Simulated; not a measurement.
An input meant for AlCl2(vinyl) (C2H3AlCl2) (charge 0, singlet; with a point charge).

```yaml
crystal:
  periodic: [false, false, false]
  atoms:
    - {symbol: Al, position_ang: [0.926750, 1.030951, -0.263542]}
    - {symbol: Cl, position_ang: [2.906356, 1.323007, -0.882207]}
    - {symbol: Cl, position_ang: [-0.232038, 2.730328, 0.149515]}
    - {symbol: C, position_ang: [0.149569, -0.716412, -0.065670]}
    - {symbol: C, position_ang: [-1.124138, -0.870081, 0.329371]}
    - {symbol: H, position_ang: [0.731103, -1.624638, -0.273321]}
    - {symbol: H, position_ang: [-1.771793, -0.014711, 0.557340]}
    - {symbol: H, position_ang: [-1.585798, -1.858434, 0.448526]}
basis:
  gaussian: {orbitals: def2-mTZVP, point_charges: [{charge: 1.00, position_ang: [5.426, -0.057, -0.994]}]}
total_charge: -3
magnetization: {spin_polarized: true, initial_magnetization: 1}
hamiltonian: {xc: {name: PBEsol}}
scf: {lower_state_search: off}
```

```sh
$ dft run in.yaml --threads 4 --pin off --events-out ev --progress --plain --max-ram 3916MiB
```

Output, abridged:

```
Functional definition: PBEsol
1189 factors; their error is unknown
mean field evaluation 1: about -33674.0665 eV, gradient 4.7e1 eV
mean field evaluation 2: about -33533.6496 eV, gradient 1.4e2 eV
mean field evaluation 4: about -33682.9441 eV, gradient 2.4e1 eV
mean field evaluation 8: about -33687.4125 eV, gradient 5.1e0 eV
mean field evaluation 16: about -33687.6996 eV, gradient 9.4e-4 eV
mean field -33687.69956019 eV, -1238.0001244940 hartree, gradient 1.9e-6 eV, S^2 0.774861; 0 other end points of the search recorded, 0 dependent functions left out
reference -33687.69959699 eV, -1238.0001258466 hartree; 33, 32 occupied and 80, 81 virtual orbitals, 1189 factors
Total energy: -33687.69959699 eV, -1238.0001258466 hartree
Checks for a lower state left out: stability, starts, cluster_reference, orbital_swaps, neighbouring_geometries, increment
```

**Question.** What is wrong with this run?

**Answer.** The charge is far from what the species holds (-3 typed, 0 meant). The calculation finished and met its thresholds. The result belongs to that input, not to the species as meant. The highest occupied level of an anion often lies above zero with these methods, and sets without diffuse functions describe the outer electron poorly.

Cost: the calculation behind this (8 atoms in its input) took 1.8 s (wall time) on 4 threads of Arm Neoverse V2. The host was shared with other jobs. The program was a development build.
